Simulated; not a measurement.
Reactions of C₂H₈GeO (`C[O][GeH2][CH3]`).

Program: an electronic-structure code. Geometries: PBE0-D4/def2-TZVP. ΔE: electronic, gas phase. CCSD(T)/CBS is the MP2 limit (def2-TZVPP, def2-QZVPP) plus CCSD(T) − MP2 in def2-TZVPP, frozen cores. This one scheme is used for every species. Functionals use def2-TZVPP. def2 core potentials past Kr. For Ge, Se, Sn outer-core shells are correlated without core-valence functions, which leaves a few kJ/mol of doubt a bond. Scalar relativity is left out up to krypton. One conformer a species, not always the lowest.

```json
{"reaction": "`C[O][GeH2][CH3]` + `SC[SiH2]S` → `[CH3][GeH2][CH2]S` + `CO[SiH2]S`", "HF/CBS(def2) (kJ/mol)": "-54", "B2PLYP (kJ/mol)": "-50", "CCSD(T)/CBS(def2) (kJ/mol)": "-50"}
{"reaction": "`C[O][GeH2][CH3]` + `BO[SiH](O)F` → `CBO[SiH](O)F` + `C[O][GeH3]`", "HF/CBS(def2) (kJ/mol)": "-20", "B2PLYP (kJ/mol)": "-20", "CCSD(T)/CBS(def2) (kJ/mol)": "-16"}
{"reaction": "`C[O][GeH2][CH3]` + `CC(=O)C#N` → `C[O][GeH2][C]#N` + acetone", "HF/CBS(def2) (kJ/mol)": "-48", "B2PLYP (kJ/mol)": "-31", "CCSD(T)/CBS(def2) (kJ/mol)": "-33"}
{"reaction": "`C[O][GeH2][CH3]` + H₂S → `C[O][GeH2][SH]` + CH₄", "HF/CBS(def2) (kJ/mol)": "-69", "B2PLYP (kJ/mol)": "-71", "CCSD(T)/CBS(def2) (kJ/mol)": "-67"}
{"reaction": "`C[O][GeH2][CH3]` + `C[CH]([SiH3])[SnH3]` → `C[O][GeH]([CH3])[SiH3]` + `C[CH2][SnH3]`", "HF/CBS(def2) (kJ/mol)": "-11", "B2PLYP (kJ/mol)": "-16", "CCSD(T)/CBS(def2) (kJ/mol)": "-11"}
{"reaction": "`C[O][GeH2][CH3]` + `OC[SeH]` → `C[O][GeH3]` + `COC[SeH]`", "HF/CBS(def2) (kJ/mol)": "67", "B2PLYP (kJ/mol)": "74", "CCSD(T)/CBS(def2) (kJ/mol)": "79"}
{"reaction": "`C[O][GeH2][CH3]` + `[AlH2][C]1([SiH3])BC1` → `C[O][GeH2][AlH2]` + `CC1([SiH3])BC1`", "HF/CBS(def2) (kJ/mol)": "72", "B2PLYP (kJ/mol)": "75", "CCSD(T)/CBS(def2) (kJ/mol)": "79"}
```

Largest T1 diagnostic: 0.015, for `CC(=O)C#N`.

Wall times of runs on species here (3 to 15 atoms): PBE0-D4/def2-TZVPP single point (21 runs), 0.25 to 13 s each on 2 to 4 threads, plus one NVIDIA H100 GPU for one of the runs; PBE0-D4/def2-TZVP vibrational analysis (13 runs), 1.7 s to 4.6 min each on 2 to 4 threads, plus one NVIDIA H100 GPU for 3 of the runs. They ran on various AMD EPYC, Arm Neoverse and Intel Xeon processors (where recorded). Some hosts and some GPUs were shared, so the times are rough. The program was a development build.
